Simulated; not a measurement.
Question: Species: U II. Configuration: [Rn] 5f3 7s2. Calculated with a radial shooting solver on a logarithmic mesh with Libxc functionals: Dirac Kohn-Sham, PBEsol, spin-unpolarised, spherical densities, finite nucleus; open shells fill j = l - 1/2 first; Fermi nuclear charge, rms radius 5.8571 fm. Some entries of the table are withheld. Estimate them.

| orbital | occ. | eigenvalue (hartree) | <r^2> (bohr^2) |
|---|---|---|---|
| 1s1/2 | 2 | -4248.795 | 0.0002623 |
| 2s1/2 | 2 | -793.8116 | 0.003862 |
| 2p1/2 | 2 | -766.3597 | 0.002658 |
| 2p3/2 | 4 | -625.8046 | 0.003822 |
| 3s1/2 | 2 | -200.5683 | 0.02498 |
| 3p1/2 | 2 | -187.8871 | 0.02242 |
| 3p3/2 | 4 | -155.5076 | 0.02854 |
| 3d3/2 | 4 | -135.0848 | (1) |
| 3d5/2 | 6 | -128.5104 | (2) |
| 4s1/2 | 2 | -51.27109 | 0.1159 |
| 4p1/2 | 2 | (3) | 0.1155 |
| 4p3/2 | 4 | (4) | 0.1431 |
| 4d3/2 | 4 | -27.82868 | 0.1426 |
| 4d5/2 | 6 | -26.27474 | 0.1514 |
| 4f5/2 | 6 | (5) | 0.1453 |
| 4f7/2 | 8 | (6) | 0.1497 |
| 5s1/2 | 2 | (7) | 0.4992 |
| 5p1/2 | 2 | -9.34773 | 0.5424 |
| 5p3/2 | 4 | -7.34794 | 0.6730 |
| 5d3/2 | 4 | -4.05560 | 0.8574 |
| 5d5/2 | 6 | -3.75936 | 0.9142 |
| 6s1/2 | 2 | -2.01528 | 2.426 |
| 6p1/2 | 2 | -1.36716 | (8) |
| 6p3/2 | 4 | -1.03749 | (9) |
| 5f5/2 | 3 | -0.39979 | 2.603 |
| 5f7/2 | 0 | -0.36886 | 2.780 |
| 7s1/2 | 2 | (10) | 15.17 |

Answer: 
(1) 3d3/2 <r^2> (bohr^2): 0.02141
(2) 3d5/2 <r^2> (bohr^2): 0.02304
(3) 4p1/2 eigenvalue (hartree): -45.52190
(4) 4p3/2 eigenvalue (hartree): -37.07741
(5) 4f5/2 eigenvalue (hartree): -14.11816
(6) 4f7/2 eigenvalue (hartree): -13.71336
(7) 5s1/2 eigenvalue (hartree): -11.58589
(8) 6p1/2 <r^2> (bohr^2): 3.041
(9) 6p3/2 <r^2> (bohr^2): 3.969
(10) 7s1/2 eigenvalue (hartree): -0.36499

The calculation behind this took 0.28 s (wall time) on one thread (processor not recorded).
